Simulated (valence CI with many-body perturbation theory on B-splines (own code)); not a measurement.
## A CI+MBPT run for Hs³⁷⁺

Calculated by valence CI with perturbative core correlation (CI+MBPT): three valence electrons over a frozen Dirac-Fock core [Xe] 4f14, a basis of 9 s, 9 p, 10 d, 8 f, 5 g, 3 h, 1 i functions for each j, with the one-electron correlation potential Σ1 (screened to all orders), the two-electron term Σ2, the three-electron term Σ3, Breit, model QED; selected single and double excitations, second order for the rest (own B-spline code, finite nucleus).

Command, and the settings that its task file holds:

```sh
python run_cv.py task.json out
```

```
atom Hs  Z=108  mass_number=269  rms_radius_fm=5.9666
core [Xe] 4f14
valence 5d3
avg = 1
basis = L
breit = 1
cap = 40000
capref = 1200
cscale = 1
de = 0.0
dress = 0
eps = 2e-08
h = 0.27
hh = 1
l2 = 3
lcore = 6
maxit = 60
n2 = 5
natural = 1
nlev = 60
nno = [6, 6, 7, 6, 4, 3, 1]
nroot = 26
nsp = [3, 3, 3, 2, 1, 0, 0]
pt2 = 1
qed = 1
rpa = 1
s1 = 1
s2 = 1
s3 = 1
screen = 1
tol = 2e-05
```

It took 56 s on 1 thread of Intel(R) Xeon(R) 6975P-C (Granite Rapids), with other jobs on the host.

Log. The first blocks belong to the next ion, which gives the ionisation energy. Fields: 2J, parity (1 odd), roots, reference size, generating configurations, candidates as configurations/state functions, variational space P, stored matrix elements, Davidson steps; e2 is the range of second-order energies in hartree. The first line gives the box (bohr), its intervals, the orbitals and the steps of their self-consistent field. Window is the range of levels sought, series limit the energy at which the first omitted orbital would enter, core excitation an estimate of the first excitation out of the core, left out the lowest levels not solved, and shifts from estimates the range by which levels moved from their first estimate, all in cm⁻¹.

```
rmax 5.0 intervals 58 orbitals 81 references ['5d3', '5d2 5f', '5d2 6s', '5d2 6p', '5d 5f2'] scf 3 t 1.4
2J=4 par=0 roots 2 ref 43 generators 2 cand 1141/1141 P 724/724 nnz 0 it 0
2J=4 par=0 roots 2 ref 43 generators 5 cand 460/460 P 936/936 nnz 0 it 0
   second order: generators 9 cand 248/248 e2 -0.00000 -0.00000
2J=0 par=0 roots 2 ref 16 generators 3 cand 345/345 P 309/309 nnz 0 it 0
2J=0 par=0 roots 2 ref 16 generators 4 cand 52/52 P 334/334 nnz 0 it 0
   second order: generators 8 cand 27/27 e2 -0.00000 -0.00000
reference levels 681, estimated 19, window 828280 1/cm; series limit 5653502, core excitation 1222402
2J=3 par=0 roots 5 ref 67 generators 6 cand 3581/8983 P 1725/4634 nnz 5.7e+06 it 4
2J=3 par=0 roots 5 ref 67 generators 11 cand 5531/13986 P 2363/6265 nnz 9.5e+06 it 5
   second order: generators 18 cand 6276/15960 e2 -0.00002 -0.00001
2J=5 par=0 roots 5 ref 81 generators 4 cand 3992/12171 P 1773/5643 nnz 8.5e+06 it 4
2J=5 par=0 roots 5 ref 81 generators 8 cand 4536/14010 P 2429/7606 nnz 1.4e+07 it 4
   second order: generators 16 cand 6775/21374 e2 -0.00002 -0.00001
2J=9 par=0 roots 3 ref 66 generators 3 cand 2081/6093 P 1555/4879 nnz 6.6e+06 it 4
2J=9 par=0 roots 3 ref 66 generators 7 cand 4387/14286 P 2090/6623 nnz 1.2e+07 it 4
   second order: generators 13 cand 6837/23571 e2 -0.00001 -0.00001
2J=1 par=0 roots 2 ref 37 generators 2 cand 1646/2613 P 1408/2313 nnz 0 it 4
2J=1 par=0 roots 2 ref 37 generators 6 cand 3750/6158 P 1965/3261 nnz 2.7e+06 it 4
   second order: generators 11 cand 6122/9778 e2 -0.00001 -0.00001
2J=7 par=0 roots 3 ref 77 generators 2 cand 2390/7099 P 1622/5264 nnz 7.5e+06 it 4
2J=7 par=0 roots 3 ref 77 generators 6 cand 4651/15478 P 2248/7291 nnz 1.3e+07 it 5
   second order: generators 11 cand 7010/24242 e2 -0.00002 -0.00001
2J=11 par=0 roots 1 ref 44 generators 1 cand 1819/4941 P 1131/3281 nnz 3.4e+06 it 4
2J=11 par=0 roots 1 ref 44 generators 2 cand 4125/12521 P 1556/4577 nnz 6.1e+06 it 4
   second order: generators 6 cand 6595/21335 e2 -0.00002 -0.00002
left out: unestimated 1767056, estimated none, shifts from estimates -15 to 5
operators 5.3
```

The Davidson iterations converged.

No measured spectrum was set against this ion. As an estimate, large intervals hold to a few tenths of a per cent, small ones and those within an open d or f shell to about a per cent. Only levels of the ground parity were solved; by the run's estimate the other parity begins above the list, which can be wrong where configurations are misplaced.

```yaml
Valence_energy: -147.6186 hartree
Ionisation_energy: "1295.8 eV (NIST: 1294 ± 4 eV (theoretical))"
Reference_configurations_for_the_orbitals: 5d3, 5d2 5f, 5d2 6s, 5d2 6p, 5d 5f2
Radial_orbitals: 81
Box_radius: 4.959 bohr
Largest_variational_space: 7606
Lowest_levels: (5d3/2^3) J=3/2 0, (5d3/2^2 5d5/2) J=5/2 [a] 238920, (5d3/2^2 5d5/2) J=3/2 251760, (5d3/2^2 5d5/2) J=9/2 265270, (5d3/2^2 5d5/2) J=1/2 265400, (5d3/2^2 5d5/2) J=7/2 265530, (5d3/2^2 5d5/2) J=5/2 [b] 322630, (5d3/2 5d5/2^2) J=7/2 [a] 499660, (5d3/2 5d5/2^2) J=9/2 513030, (5d3/2 5d5/2^2) J=3/2 [a] 522200, (5d3/2 5d5/2^2) J=1/2 529470, (5d3/2 5d5/2^2) J=5/2 [a] 530510, (5d3/2 5d5/2^2) J=11/2 536240, (5d3/2 5d5/2^2) J=5/2 [b] 555200 cm⁻¹
```

Levels are named by their leading jj configuration (3d3/2^4 stands for four electrons in 3d with j = 3/2), which in mixed levels can hold well under half, so a name can repeat and another be missing. Letters in brackets count levels of one name in rising energy.
